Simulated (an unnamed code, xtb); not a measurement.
Isomers of CH3BF3Ge+ in order of energy

3 gas-phase structures of CH3BF3Ge+, from a drawn sample of its isomers (lower ones may exist). Each was relaxed with GFN2-xTB; where two conformers were screened, the lower at r2SCAN-D4/def2-SVP//GFN2-xTB is listed:

A. a singlet given by its coordinates
B. `FB[CH2][Ge+]([F])[F]`, a singlet
C. `[F][GeH+][CH2]B(F)F`, a singlet

A (Å):

```xyz
9

C    -1.8276   -0.2326   -0.0197
B     2.3031   -0.2807    0.0292
F     0.1652    1.9312   -0.0201
F     3.0840    0.7247    0.0871
F     2.6766   -1.5006   -0.0127
Ge    0.1280    0.2024   -0.0006
H    -2.0033   -1.3089   -0.0750
H    -2.2639    0.2806   -0.8851
H    -2.2622    0.1840    0.8971
```

Close contacts (Å): C1–Ge6 2.00, B2–F4 1.27, B2–F5 1.28, B2–Ge6 2.23, F3–Ge6 1.73, C1–H7 1.09, C1–H8 1.10, C1–H9 1.10.

Task: Which do you expect lowest at r2SCAN-D4/def2-SVP//GFN2-xTB, and how would the others follow?

Result: Calculated order at r2SCAN-D4/def2-SVP//GFN2-xTB: C (0.0), A (3.6), B (34.5) kcal/mol.

Energies above the lowest of each column, in kcal/mol; the last columns are at r2SCAN-D4/def2-SVP geometries and were run for some of them only (a dash: not run or not comparable):

| structure | GFN2-xTB | HF/STO-3G | r2SCAN-D4/def2-SVP//GFN2-xTB | r2SCAN-D4/def2-SVP | CCSD(T)/def2-SVP + ΔMP2/def2-TZVPP |
| --- | --- | --- | --- | --- | --- |
| C | 5.9 | 0.0 | 0.0 | 0.0 | 0.0 |
| A | 0.0 | 0.5 | 3.6 | 4.9 | 3.3 |
| B | 14.2 | 38.7 | 34.5 | – | – |

CCSD(T)/def2-SVP + ΔMP2/def2-TZVPP puts C lowest of those it was run on; GFN2-xTB picks A. Some further structures that were screened fall inside this span and aren't listed. Flexible structures stand in one conformer each, not always the lowest. Frequencies (r2SCAN-D4/def2-SVP) were run for A, C alone. ΔMP2 is the change of the MP2 energy from the smaller to the larger basis.

Programs: unnamed code, xtb 6.7.1.

Wall time of the runs with 9 atoms in the input: unnamed code (14 runs), 0.12 to 46 s each. They ran on 4 threads of Intel Xeon 6975P-C (Granite Rapids). The times give a sense of scale. The hosts were shared with other jobs. The unnamed code was a development build.
